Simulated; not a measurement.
The numbers below are computed, except where a source is named.
Polarisability of the uranium ion U+, [Rn] 5f3 7s2, at imaginary frequency. Code: a radial shooting solver on a logarithmic mesh with Libxc functionals. Model: scalar-relativistic Kohn-Sham, exchange-only LDA, spin-polarised, spherical densities, finite nucleus; open shells are filled with parallel spins first (spin-orbit coupling, left out, can overturn this in heavy ions); Fermi nuclear charge, rms radius 5.8571 fm. Response by self-consistent Sternheimer equations with the Hartree and adiabatic exchange-only LDA kernel, the relativistic mass of each level held fixed and spin-orbit coupling left out.

| w (hartree) | alpha1(iw) (bohr^3) |
|---|---|
| 0.00266 | 81.45 |
| 0.0143 | 80.99 |
| 0.0360 | 78.57 |
| 0.0697 | 71.71 |
| 0.118 | 59.11 |
| 0.186 | 43.35 |
| 0.280 | 29.24 |
| 0.413 | 19.15 |
| 0.605 | 12.57 |
| 0.892 | 8.171 |
| 1.35 | 5.042 |
| 2.12 | 2.817 |
| 3.59 | 1.356 |
| 6.94 | 0.5014 |
| 17.5 | 0.1125 |

Static values: alpha1 = 81.46 bohr^3 (12.07 angstrom^3; uncoupled 165.9).

Timing: the calculation behind this took 7 s of wall time on one thread (processor not recorded).
